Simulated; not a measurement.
Rf3+, configuration [Rn] 5f14 7s1 (the NIST ground configuration). All-electron calculation, scalar-relativistic Kohn-Sham, AM05, spin-polarised, spherical densities, point nucleus; open shells are filled with parallel spins first (spin-orbit coupling, left out, can overturn this in heavy ions). Program: a radial shooting solver on a logarithmic mesh with Libxc functionals.

Normalised radial functions P(r) = r R(r), r in bohr:

```
   r/bohr * 6s up, o 5f down, + 7s down (the largest magnitude, 1.13, reaches the edge; | marks zero, & curves that meet)
 0.002655                             o+  *
 0.003628                             o + *
 0.004956                             o+  *
 0.006716                             o+ *
 0.009176                             o+*
  0.01254                             &
  0.01713                          * +o
   0.0234                        *  + o
  0.03171                       *   + o
  0.04332                          * +|o
  0.05918                             |+o*
  0.08085                             |  + o  *
   0.1096                             | +   *  o
   0.1497                         * + |            o
   0.2045                  *      +   |              o
   0.2794                           *+|       o
   0.3786                        o    |    +       *
   0.5173         o                   |   +      *
   0.7067  o               *     +    |
   0.9654  *  o              +        |
    1.308      *      o              +|
    1.787                  *  o       |           +
    2.442                          &  |                 +
    3.336                            o*            +
    4.521                             &     +
    6.177                             &+
    8.438                             &
```

6s up: eigenvalue -106.39 eV, 5 radial nodes at r = 0.0120, 0.0513, 0.133, 0.290, 0.612 bohr, <r> = 1.13 bohr, 90 % of the charge inside 1.61 bohr. 5f down: eigenvalue -45.910 eV, 1 radial node at r = 0.344 bohr, <r> = 0.932 bohr, 90 % of the charge inside 1.46 bohr. 7s down (empty): eigenvalue -27.400 eV, 6 radial nodes at r = 0.0120, 0.0513, 0.133, 0.287, 0.594, 1.34 bohr, <r> = 2.70 bohr, 90 % of the charge inside 3.83 bohr.

Cost: the calculation behind this took 0.56 s on one thread of Arm Neoverse N1. The host was shared with other jobs.
